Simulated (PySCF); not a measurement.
PySCF input for Al(H)(OH)2(SH2) (AlH5O2S), SMILES S.[OH][AlH][OH] (of its parts, which are bonded in the computed structure), neutral, multiplicity 1, PBE0/pcSseg-1. Geometry optimised at PBE0-D3(BJ)/def2-SVP. The values are those of a single conformer.

```python
import numpy as np
from pyscf import gto, scf, dft
from pyscf.prop.nmr import rks as nmr

mol = gto.M(
    atom='''
    Al    0.83652927    0.28449351   -0.19906975
    H     1.95026202   -0.80729846   -0.49111991
    O     0.98089505    1.41239893    1.08486212
    H     1.62070559    1.34099058    1.79393767
    O    -0.19209656    0.81253036   -1.49487419
    H    -0.30710357    1.74466174   -1.69074146
    S    -1.13315121   -1.30949607    0.45094982
    H    -1.59786370   -0.53894110   -0.57072253
    H    -0.72084940   -2.28532567   -0.38854756
    ''',
    basis='pcSseg-1',
    charge=0,
    spin=0,
    max_memory=1600,
    verbose=3,
)
mf = dft.RKS(mol, xc='pbe0')
mf.grids.level = 3
mf.conv_tol = 1e-10
mf.max_cycle = 100
mf.kernel()
n = nmr.NMR(mf)
n.verbose = 2
n.max_cycle_cphf = 60
sigma = n.kernel()
print('atom   isotropic/ppm   span/ppm')
for i, s in enumerate(sigma):
    w = np.linalg.eigvalsh((s + s.T) / 2)
    print(f'{mol.atom_symbol(i):2s}{i + 1:3d} {w.mean():14.3f} {w[2] - w[0]:11.3f}')
```

Program output:

```
converged SCF energy = -793.727250322958
atom   isotropic/ppm   span/ppm
Al  1        457.516      92.860
H   2         27.032       9.127
O   3        295.246      68.046
H   4         30.008      20.348
O   5        291.731      87.702
H   6         30.122      21.693
S   7        640.241     247.793
H   8         26.427      18.346
H   9         29.142      14.972
```

The calculation finished and met its thresholds.
